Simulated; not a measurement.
Task: Coulomb parameter of the 5d shell of the rhenium ion Re3+ in the model configuration [Xe] 4f14 5d3 6p1, as a second difference U = [E(n + 0.25) + E(n - 0.25) - 2 E(n)] / (0.25)^2 with all orbitals relaxed. "Bare": the charge of the atom changes with n. "Screened": the 6p shell takes up the change at fixed total charge, which measures U(5d,5d) + U(6p,6p) - 2 U(5d,6p). All-electron calculation, scalar-relativistic Kohn-Sham, r2SCAN, spin-unpolarised, spherical densities, finite nucleus; meta-GGA in the generalised Kohn-Sham scheme; Fermi nuclear charge, rms radius 5.3698 fm. Program: a radial shooting solver on a logarithmic mesh with Libxc functionals. Estimate both.

Result: U(bare) = 12.411 eV, U(screened by 6p) = 1.679 eV, against the Slater integral F0(5d,5d) = 15.173 eV with frozen orbitals.

Run times: 5 timed runs behind this needed 0.15 s of wall time each, on one thread (processor not recorded).
